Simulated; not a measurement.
Reactions of C$_{3}$H$_{5}$AlO (`C#C[O][AlH][CH3]`).

Gas-phase electronic energies from the program, PBE0-D4/def2-TZVP geometries. CBS: MP2 limit from def2 TZ/QZ plus the TZ coupled-cluster correction, frozen cores. This one scheme is used for every species. Elements past krypton have def2 core potentials. For Ge, I, Se outer-core shells are correlated without core-valence functions, which leaves a few kJ/mol of doubt a bond. Scalar relativity is left out up to krypton. One conformer a species, not always the lowest.

(1) Order these by ΔE at CCSD(T)/CBS, lowest first. (Best estimate.)
A. `C#C[O][AlH][CH3]` + `[SiH3]N[SiH3]` → `[CH3][AlH][N]([SiH3])[SiH3]` + `C#CO`
B. `C#C[O][AlH][CH3]` + `[SH][GeH3]` → `[CH3][AlH][S][GeH3]` + `C#CO`
C. `C#C[O][AlH][CH3]` + silanol → `C#C[SiH2]O` + `[CH3][AlH][OH]`
D. `C#C[O][AlH][CH3]` + HI → `[CH3][AlH][I]` + `C#CO`
E. `C#C[O][AlH][CH3]` + H₂Se → `C#C[SeH]` + `[CH3][AlH][OH]`

Largest T1 diagnostic: 0.013, for `C#CO`.

Answers

(1) C (-1.32 eV), E (-0.41 eV), D (-0.03 eV), B (+0.33 eV), A (+0.54 eV).

Wall times of runs on species here: PBE0-D4/def2-TZVP vibrational analysis (12 runs), 3.6 s to 3.7 min each. They ran on 2 to 4 threads of various AMD EPYC and Arm Neoverse processors (where recorded). Some shared hosts; development build.
